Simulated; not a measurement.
Reactions of Cl2GaHSe, SMILES `[Cl][Ga]([Cl])[SeH]`.

Gas-phase electronic energies from the program, PBE0-D4/def2-TZVP geometries. CCSD(T)/CBS is the MP2 limit (def2-TZVPP, def2-QZVPP) plus CCSD(T) − MP2 in def2-TZVPP, frozen cores. This one scheme is used for every species. DFT in def2-TZVPP. def2 core potentials past Kr. For Ga, Ge, I, Se outer-core shells are correlated without core-valence functions, which leaves a few kJ/mol of doubt a bond. Scalar relativity is left out up to krypton. Each species was taken in one conformer, which may not be the lowest.

| reaction | CCSD(T)/CBS(def2) (kJ/mol) |
| --- | --- |
| `[Cl][Ga]([Cl])[SeH]` + CH₃SH → `C[S][Ga]([Cl])[Cl]` + H₂Se | 14 |
| `[Cl][Ga]([Cl])[SeH]` + `O[SiH2][SiH2]F` → `[F][Ga]([Cl])[Cl]` + `O[SiH2][SiH2][SeH]` | ? |
| `[Cl][Ga]([Cl])[SeH]` + `CNC` → `C[N](C)[Ga]([Cl])[Cl]` + H₂Se | 53 |
| `[Cl][Ga]([Cl])[SeH]` + `N[SiH2]P` → `P[SiH2][SeH]` + `[NH2][Ga]([Cl])[Cl]` | ? |
| `[Cl][Ga]([Cl])[SeH]` + `OC=S` → `OC(=S)[SeH]` + `[Cl][GaH][Cl]` | 110 |
| `[Cl][Ga]([Cl])[SeH]` + `IC1CO1` → `[Cl][Ga]([Cl])[I]` + `[SeH]C1CO1` | -15 |
| `[Cl][Ga]([Cl])[SeH]` + `[CH2]1[CH2][GeH2]1` → `[SeH][CH]1[CH2][GeH2]1` + `[Cl][GaH][Cl]` | 142 |
| `[Cl][Ga]([Cl])[SeH]` + `N#[C][Al]([Cl])[Cl]` → `[Cl][Al]([Cl])[SeH]` + `N#[C][Ga]([Cl])[Cl]` | 15 |
| `[Cl][Ga]([Cl])[SeH]` + `CSB(C)O` → `C[S][Ga]([Cl])[Cl]` + `CB(O)[SeH]` | 23 |
| `[Cl][Ga]([Cl])[SeH]` + `[F][GeH]([F])[O][SiH3]` → `[SiH3][O][Ga]([Cl])[Cl]` + `[F][GeH]([F])[SeH]` | ? |

(1) Fill in the missing values. (Best estimate.)

Largest T1 diagnostic: 0.018, for `OC=S`.

## Answers

(1) The calculation gave: `[Cl][Ga]([Cl])[SeH]` + `O[SiH2][SiH2]F` → `[F][Ga]([Cl])[Cl]` + `O[SiH2][SiH2][SeH]`: +86.8 kJ/mol; `[Cl][Ga]([Cl])[SeH]` + `N[SiH2]P` → `P[SiH2][SeH]` + `[NH2][Ga]([Cl])[Cl]`: +36.5 kJ/mol; `[Cl][Ga]([Cl])[SeH]` + `[F][GeH]([F])[O][SiH3]` → `[SiH3][O][Ga]([Cl])[Cl]` + `[F][GeH]([F])[SeH]`: +43.3 kJ/mol.

Wall times of runs on species here (3 to 12 atoms): PBE0-D4/def2-TZVPP single point (28 runs), 0.35 to 5.5 s each; MP2/def2-QZVPP single point (23 runs), 6 to 86 s each; PBE0-D4/def2-TZVP relaxation (28 runs), 2.7 s to 1.7 min each; PBE0-D4/def2-TZVP vibrational analysis (24 runs), 4.5 s to 3.2 min each. They ran on 2 to 4 threads of various AMD EPYC, Arm Neoverse and Intel Xeon processors (where recorded). Some hosts were shared with other jobs. The program was a development build.
